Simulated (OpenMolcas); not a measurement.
Yb4+: effect of the level shift or regulariser

* Program: OpenMolcas
* Basis: ANO-RCC-VTZP [8s7p5d3f2g1h]
* Scalar Hamiltonian: DKH2, point nucleus
* Active space: 12 electrons in 7 orbitals (4f)
* State averaging: 2S+1 = 3 even, 21 roots; 2S+1 = 1 even, 28 roots (27 in the spin-orbit step)
* Spin-orbit coupling: RASSI with atomic mean-field integrals over the reference wave functions, term energies averaged over their components

Methods on the same reference wave functions:
A. CASSCF
B. SS-CASPT2, IPEA 0.25 Eh, imaginary shift 0.1 Eh (closed shells correlated: 5s 5p)
C. SS-CASPT2, IPEA 0.25 Eh, real shift 0.2 Eh (closed shells correlated: 5s 5p)

Energies in cm⁻¹ above 4f¹² ³H₆, the measured ground level; measured values from the list in Tchang-Brillet, Wyart, Meftah and Ait Mammar, Atoms 6, 52 (2018).

| Level | A | B | C | Measured |
| --- | --- | --- | --- | --- |
| 4f¹² ³H₆ | 0.0 | 0.0 | 0.0 | 0.0 |
| 4f¹² ³F₄ [55 %] | 7311 | 6470 | 6480 |  |
| 4f¹² ³H₅ | 9630 | 9650 | 9650 | 9580 |
| 4f¹² ³H₄ [57 %] | 15132 | 14700 | 14700 | 14405 |
| 4f¹² ³F₃ | 18241 | 16900 | 16900 | 16372 |
| 4f¹² ³F₂ | 19563 | 17870 | 17870 | 16877 |
| 4f¹² ¹G₄ [56 %] | 24937 | 24690 | 24690 | 24193 |
| 4f¹² ¹I₆ | 45231 | 42640 | 42640 | 39038 |
| 4f¹² ³P₁ | 49817 | 45280 | 45290 | 41081 |
| 4f¹² ³P₂ [65 %] | 50891 | 46850 | 46860 | 43120 |
| 4f¹² ³P₀ | 51368 | 46840 | 46840 | 39792 |

Deviations, from unrounded energies. A percentage is the sum of absolute deviations over the sum of measured energies, with the sign that they share, or ± where signs differ.

| Against measurement | Levels | A | B | C |
| --- | --- | --- | --- | --- |
| mean absolute deviation (cm-1) | 9 | 4500 | 2300 | 2300 |
| fine structure of the ground term (%) | 2 | +3.2 | +1.5 | +1.5 |
| other terms of the ground configuration (%) | 7 | +18.0 | +9.3 | +9.4 |

B, C lie about equally close to measurement and A furthest from it. The largest miss of B in the table is 4f¹² ³P₀, by +7000 cm-1. The ranking rests on the paired levels alone, and a cruder setting can come out closer through cancelling errors.

Between B and C the level of the table that moves most is 4f¹² ³P₂ [65 %], by 8.3 cm-1 (lowest in B, highest in C).

The two smallest mean deviations differ by little beside CASPT2's spread within terms, so their order carries little weight.

From A to B the spin-free energies of the other terms of 4f¹² shown, above ³H, scale by factors of 0.84 to 0.98.

The lowest spin-free term lies below A's lowest term by 0.834 hartree in B, 0.833 hartree in C.

The pairing of single computed levels and their measured partners. Energies are in cm⁻¹, with the miss, computed minus measured, in parentheses; the term weight is the lowest over the columns.

| Level | Measured | A | B | C | Term weight % | Paired by | Pair |
| --- | --- | --- | --- | --- | --- | --- | --- |
| 4f¹² ³P₁ | 41081 | 49817 (+8736) | 45280 (+4199) | 45290 (+4209) | 100 | name (listed term from a fit) | firm |
| 4f¹² ³P₀ | 39792 | 51368 (+11576) | 46840 (+7048) | 46840 (+7048) | 100 | name (listed term from a fit) | firm |

"Name" means that the configuration has one term of that name, and list and calculation one level of it with that J. These measured values were read from a digital text, not a scan. As paired, the computed order differs from the listed one for the levels of 4f¹² ³P. The spin-orbit step lacks a higher ¹S term of 4f¹², which would mix with 4f¹² ³P₀ and lower it. The pairing is firm, so the calculation misses by these amounts.

CASPT2 does not keep the components of a term degenerate, so their means are used; among the terms shown or strongly mixed into the levels shown the widest spread is 1100 cm-1 (4f¹² ¹I, B). Some high roots are left out of the spin-orbit mixing, which shifts the levels that they would mix with. Some firmly paired levels miss their measured energy by over 15 % even with CASPT2 (concerns B, C). Measured partners are found by configuration, term and J, whatever the size of the miss. A level has none where the measured list used here lacks it or the names do not pair, as when under 55 % of the level is one term. A level without a partner can miss by more than the paired ones, and the real levels can be mixed otherwise than the computed ones. Only configurations of the active space appear. Levels that lie high or do not pair safely by name in every column are left out.

The term weight is that of the spin-free term in the level, not the purity of its configuration. A share in square brackets marks a mixed level and gives the weight of the term that names it, the lowest over the columns.

Timing: 3 timed runs behind this took 12 to 36 s of wall time each, on one thread (processor not recorded). Launch command: `OMP_NUM_THREADS=1 MOLCAS_MEM=2252 MOLCAS_PROJECT=a pymolcas a.inp > a.log`.
